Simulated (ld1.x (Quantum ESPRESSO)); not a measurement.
Results of a calculation; reference values are marked as such.
## Pseudopotentials across the periodic table

Generated with ld1.x 7.5 (TM, RRKJ, ultrasoft, PAW), atompaw 4.2 or ONCVPSP 4.0.1. The cutoff is in Ry: for ld1.x and atompaw files where the sum of valence levels is converged to 10 mRy in a Bessel basis, for ONCV files where the hardest occupied wave has 1 mHa per electron of residual kinetic energy. The error is the largest all-electron minus pseudo excitation energy over each file’s own test configurations (ionisations up to +4, promotions, holes and added fractions of an electron), all of which were solved. The labels leave out finer settings (local radius, basis sizes, second energies), which also bear on the numbers. Spin-polarised tests are not counted. The rows are a selection from randomly drawn settings: files with unsolved tests, undetermined cutoffs or missed reference levels are left out.

| element | potential | cutoff (Ry) | largest error (meV) | bound ghosts |
| --- | --- | --- | --- | --- |
| Br | TM, LDA (PZ), scalar-relativistic, rc 1.35/1.80 (sp), local smoothed, core correction no, reference 4s2 4p5 | 45 | +274 | none |
| Sr | TM, PBE, scalar-relativistic, rc 2.70/1.65/2.05 (spd), local s, core correction no, reference 4p6 4d0 5s2 5p0 | 35 | -621 | none |
| Pt | TM, PBE, scalar-relativistic, rc 2.30/3.55/1.45 (spd), local smoothed, core correction yes, reference 5d9.5 6s0.5 6p0 | 40 | -297 | none |
| Am | TM semilocal, Wu–Cohen, scalar-relativistic, rc 2.75/3.30/3.05/1.15 (spdf), local f, core correction yes, reference 5f6.5 6d0.5 7s2 7p0 | 160 | -524 | none |

Question: Fill in the row for Br: TM, PBE, scalar-relativistic, rc 1.35/1.80 (sp), local smoothed, core correction no, reference 4s1 4p6.

Answer: cutoff 30 Ry, largest error +213 meV, bound ghosts: none.

Question: Fill in the row for Br: TM semilocal, BLYP, scalar-relativistic, rc 1.40/1.60/1.70 (spd), local p, core correction yes, reference 4s2 4p3.

Answer: cutoff 50 Ry, largest error -31 meV, bound ghosts: none.

Question: Fill in the row for P: TM, PBE, scalar-relativistic, rc 1.30/1.80/1.70 (spd), local s, core correction no, reference 3s2 3p2.5.

Answer: cutoff 40 Ry, largest error +56 meV, bound ghosts: none.

Cost: 7 timed runs behind this needed 1 to 2.5 s of wall time each (median 1.6 s), on one thread (processor not recorded).
